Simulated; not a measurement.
Values are calculated unless marked as measured or tabulated.
Pd3+, configuration [Kr] 4d7. Level of theory: scalar-relativistic Kohn-Sham, PBE, spin-polarised, spherical densities, point nucleus; open shells are filled with parallel spins first (spin-orbit coupling, left out, can overturn this in heavy ions) (a radial shooting solver on a logarithmic mesh with Libxc functionals).

Radial electron density D(r) = 4 pi r^2 rho(r):

r (bohr),D(r) (e/bohr),spin D(r)
0.00292,7.269,-0.000141
0.003372,9.145,-0.000177
0.003864,11.29,-0.000218
0.004462,14.02,-0.000270
0.005112,17.06,-0.000328
0.005904,20.80,-0.000399
0.006764,24.83,-0.000475
0.007812,29.58,-0.000563
0.009021,34.73,-0.000659
0.01034,39.79,-0.000754
0.01194,45.12,-0.000854
0.01368,49.81,-0.000944
0.01579,54.04,-0.00103
0.01809,56.96,-0.00110
0.0209,58.59,-0.00115
0.02413,58.56,-0.00117
0.02765,57.12,-0.00114
0.03193,54.61,-0.000953
0.03658,52.11,-0.000462
0.04225,50.44,0.000823
0.04841,50.79,0.00353
0.0559,53.86,0.00949
0.06456,59.46,0.0212
0.07397,65.87,0.0410
0.08542,71.67,0.0763
0.09787,74.03,0.128
0.113,71.78,0.208
0.1295,65.55,0.307
0.1495,57.09,0.431
0.1727,50.52,0.558
0.1979,48.79,0.651
0.2285,51.90,0.686
0.2618,56.64,0.628
0.3024,58.87,0.464
0.3464,55.10,0.250
0.4001,44.94,0.0470
0.462,32.16,-0.00757
0.5293,22.11,0.175
0.6113,16.48,0.651
0.7004,15.59,1.30
0.8088,16.64,2.03
0.9267,16.92,2.54
1.07,15.20,2.73
1.236,11.84,2.52
1.416,8.274,2.05
1.635,5.034,1.45
1.874,2.842,0.912
2.164,1.393,0.483
2.479,0.6356,0.229
2.863,0.2408,0.0870
3.306,0.07610,0.0267
3.788,0.02081,0.00694
4.375,0.004049,0.00124
5.012,0.0006464,0.000176

D(r) has 4 maxima, at r = 0.0225, 0.0987, 0.298, 0.890 bohr, and minima at 0.0443, 0.193, 0.678 bohr, inside which lie 2.01, 11.11, 29.05 electrons.

Timing: the run behind this took 0.3 s of wall time on one thread (processor not recorded).
